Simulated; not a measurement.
The numbers below are computed, except where a source is named.
Polarisability of neutral fermium, [Rn] 5f12 7s2, at imaginary frequency. Code: a radial shooting solver on a logarithmic mesh with Libxc functionals. Model: scalar-relativistic Kohn-Sham, LDA (Slater exchange, Perdew-Wang correlation), spin-unpolarised, spherical densities, finite nucleus; Fermi nuclear charge, rms radius 5.89 fm (estimated from 0.836 A^(1/3) + 0.57 fm). Response by self-consistent Sternheimer equations with the Hartree and adiabatic LDA kernel, the relativistic mass of each level held fixed and spin-orbit coupling left out.

w (hartree)  alpha1(iw) (bohr^3)
0.00266                    109.1
0.0143                     108.2
0.0360                     103.1
0.0697                     89.87
0.118                      68.74
0.186                      46.66
0.280                      29.66
0.413                      18.67
0.605                      12.00
0.892                      7.829
1.35                       4.989
2.12                       2.932
3.59                       1.478
6.94                      0.5628
17.5                      0.1243

Static values: alpha1 = 109.2 bohr^3 (16.17 angstrom^3; uncoupled 194.0). C6 = 1502, triple-dipole C9 = 114900 atomic units. One-pole (London) frequency 4 C6 / (3 alpha1^2) = 0.168 hartree, against 0.156 for minus the highest occupied eigenvalue. Recommended static value: 113 bohr^3 (Schwerdtfeger and Nagle, 2023 table).

Beside tabulated values, note that spin-unpolarised runs miss the spin-polarisation part of the exchange energy of open shells.

The run behind this took 2.1 s (wall time) on one thread (processor not recorded).
